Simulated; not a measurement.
Numerical settings for neutral seaborgium, [Rn] 5f14 6d4 7s2. All-electron calculation, Dirac Kohn-Sham, PBEsol, spin-unpolarised, spherical densities, point nucleus; open shells fill j = l - 1/2 first. Program: a radial shooting solver on a logarithmic mesh with Libxc functionals. The defaults (mesh step 0.008 in ln r, mesh end at 40 bohr or more with all orbitals vanishing there, Anderson mixing 0.5 over 9 steps, residual threshold near 1e-9 with the energy settled to 1e-9 hartree or 1e-11 of itself, here a cap of 77 iterations) give E = -40818.937 hartree and 6d3/2 at -4.004 eV in 15 iterations. Run on one thread of a shared host, so times are rough (Arm Neoverse V1): 0.26 s of CPU time, 0.26 s wall, 15 iterations on 2728 mesh points. Changes against that run (0 stands for a change within the tolerance of the run):

setting                    iterations  converged  E (mhartree)  e(6d3/2) (meV)  CPU (s)
mesh step in ln r 0.2               4         no      diverged               -     0.01
mesh step in ln r 0.012            15        yes             0               0     0.18
mesh step in ln r 0.12              4         no      diverged               -     0.02
mesh end (bohr) 400                15        yes             0               0     0.26
mesh end (bohr) 8                  15        yes         +3.78            +184     0.24
residual threshold 1e-13           23        yes             0               0     0.32
residual threshold 1e-05           11        yes             0          +0.129     0.22
mixing 0.2                         19        yes             0               0     0.32
linear mixing, mixing 0.5          31        yes             0               0     0.41
linear mixing, mixing 0.2          77         no             0               0     0.86
mixing history 2                   24        yes             0               0     0.34
iteration cap 3                     3         no         +97.7            -207     0.08

Settings that end as converged yet miss the energy by more than 1 mhartree: mesh end (bohr) 8 (+0.00378 hartree). A mesh that ends early acts as a hard wall.
